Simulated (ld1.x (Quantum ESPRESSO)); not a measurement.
## Scattering properties, TM potential for neptunium (Np)

neptunium (Np), norm-conserving Troullier–Martins (Kleinman–Bylander form), made with ld1.x (Quantum ESPRESSO) 7.5 (LDA (PZ), fully relativistic). Core [Xe] 4f14 5d10, reference 5f4 6s2 6p6 6d1 7s0 7p0 (charge +2). Waves: 6s (bound): rc 2.50 bohr; 6p (bound): rc 1.70 bohr; 5f (bound): rc 1.20 bohr; 6d (bound): rc 3.00 bohr. Local part: the d channel. Core correction: Bessel-smoothed model core, default radius (core density twice the valence density).

Open shells are filled in proportion to 2j + 1 (rel_dist='average').

The phase is arctan(r·u′/u) with u = r·R(r), unwrapped; energies in Ry, scanned from -7 to 5 Ry. A pole is an energy at which the radial function vanishes at the test radius. The pseudo phase is shifted by a multiple of π to meet the all-electron one at the reference energy, and phase errors are pseudo minus all-electron; the curves can meet again beyond the range given. Levels narrower than the energy grid can be missing from the lists of poles.

Task: For each channel, where are the poles, and over which energies does the pseudopotential scatter like the atom?

Result:

```csv
channel,radius (bohr),reference energy (Ry),"poles, all-electron","poles, pseudo",unbroken range about the reference energy with phases within 0.05 rad,phase error 1 Ry above the reference energy (rad)
s,3.23,-4.65,"-4.62, 0.75","-4.62, -0.16, 4.30",below -2.1,-0.002
p1/2,3.23,-3.29,"-3.22, 1.71","-3.22, 1.64",below 3.5,-0.001
p3/2,3.23,-2.58,"-2.41, 2.54","-2.41, 1.79",below -0.7,-0.004
d3/2,3.23,-1.10,"-0.47, 4.57","-0.40, 4.19",not even at the reference energy,+0.017
d5/2,3.23,-1.05,"-0.34, 4.79","-0.40, 4.19",not even at the reference energy,-0.017
f5/2,3.23,-1.33,"-1.27, 2.31","-1.27, 2.75",below 0.0,+0.017
f7/2,3.23,-1.26,"-1.19, 2.36","-1.19, 2.80",below 0.0,+0.019
```

The potential misses its own reference levels by up to 0.4 eV.

Phases in the p1/2 channel:

| E (Ry) | all-electron | pseudo |
| --- | --- | --- |
| -7.00 | 1.437 | 1.437 |
| -6.48 | 1.430 | 1.430 |
| -5.96 | 1.421 | 1.421 |
| -5.44 | 1.410 | 1.410 |
| -4.92 | 1.396 | 1.395 |
| -4.40 | 1.375 | 1.375 |
| -3.88 | 1.333 | 1.333 |
| -3.36 | -0.004 | -0.006 |
| -2.84 | -1.750 | -1.750 |
| -2.32 | -1.820 | -1.820 |
| -1.80 | -1.902 | -1.903 |
| -1.28 | -2.063 | -2.067 |
| -0.76 | -2.582 | -2.599 |
| -0.24 | -3.929 | -3.952 |
| 0.28 | -4.432 | -4.441 |
| 0.80 | -4.591 | -4.597 |
| 1.32 | -4.671 | -4.677 |
| 1.84 | -4.725 | -4.732 |
| 2.36 | -4.769 | -4.780 |
| 2.88 | -4.815 | -4.835 |
| 3.40 | -4.874 | -4.917 |
| 3.92 | -4.973 | -5.109 |
| 4.44 | -5.220 | -6.129 |
| 4.96 | -6.351 | -7.442 |

Time and hardware: the calculation behind this took 2.8 s of wall time on one thread (processor not recorded).
